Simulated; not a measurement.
Results of a calculation; reference values are marked as such.
Spin polarisation of the 6p5 shell in neutral astatine. Start: [Hg] 6p(up 2.5, down 2.5); electrons of 6p are moved from spin down to spin up, other shells keep equal spins. Level of theory: non-relativistic Kohn-Sham, PBE, spin-polarised, spherical densities, point nucleus (a radial shooting solver on a logarithmic mesh with Libxc functionals).

moment (Bohr magnetons)  E - E(0) (eV)  e(6p up) (eV)  e(6p down) (eV)  6s down minus up (eV)  5d down minus up (eV)  5p down minus up (eV)
0                                0.000         -6.800           -6.800                 0.000                 0.000                  0.000
0.25                            -0.009         -6.869           -6.728                  0.139                  0.023                  0.013
0.5                             -0.035         -6.935           -6.653                  0.279                  0.046                  0.026
0.75                            -0.079         -6.999           -6.576                  0.418                  0.068                  0.039
1                               -0.141         -7.060           -6.495                  0.558                  0.091                  0.052

At moment 1 the spin-polarisation energy is -0.141 eV and the 6p exchange splitting 0.565 eV, that is 0.565 eV per Bohr magneton; E = -I m^2/4 would give I = 0.564 eV.

Timing: 5 timed runs behind this needed 0.3 s of wall time each, on one thread (processor not recorded).
